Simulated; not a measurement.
Input (RI-MP2/cc-pVQZ):
A basis named .json is the Basis Set Exchange file of that set.

Input:
```yaml
crystal:
  periodic: [false, false, false]
  atoms:
    - {symbol: Br, position_ang: [0.42877912, 0.09205850, 0.55726937]}
    - {symbol: H, position_ang: [-0.38460798, 1.11982315, 1.13864595]}
    - {symbol: O, position_ang: [-1.38649416, -0.34871627, -1.87152684]}
    - {symbol: H, position_ang: [-1.80168252, -1.23196210, -1.90147051]}
    - {symbol: H, position_ang: [-0.97347071, -0.11130908, -2.72384759]}
    - {symbol: H, position_ang: [-0.75555457, -0.20886916, -1.04554114]}
basis:
  gaussian:
    orbitals: cc-pVQZ
    fitting: {mean_field: def2-universal-jkfit, correlation: cc-pVQZ-RIFIT.json}
total_charge: 1
magnetization: {spin_polarized: false}
correlation: {method: mp2, electrons: outside_noble_gas}
```

End of the output:

```
integrals: 0.22 GiB planned
415 factors; integrals over basis functions are off by at most 5.1e0 eV
mean field: 0.61 GiB planned
mean field evaluation 1: about -72090.6970 eV, gradient 4.7e1 eV
mean field evaluation 2: about -72093.1330 eV, gradient 2.7e1 eV
mean field evaluation 4: about -72094.1712 eV, gradient 7.5e-1 eV
mean field evaluation 8: about -72094.1736 eV, gradient 2.9e-6 eV
mean field -72094.17364652 eV, -2649.4120143235 hartree, gradient 2.9e-6 eV, S^2 0.000000; 0 other end points of the search recorded, 0 dependent functions left out
15 core orbitals not correlated
578 factors; their error is unknown
reference -72094.17364652 eV, -2649.4120143235 hartree; 8, 8 occupied and 220, 220 virtual orbitals, 578 factors
second order -13.00015958 eV of doubles, -0.00000000 eV of singles
Total energy: -72107.17380610 eV, -2649.8897613762 hartree
```

It need not be the lowest isomer of its formula.
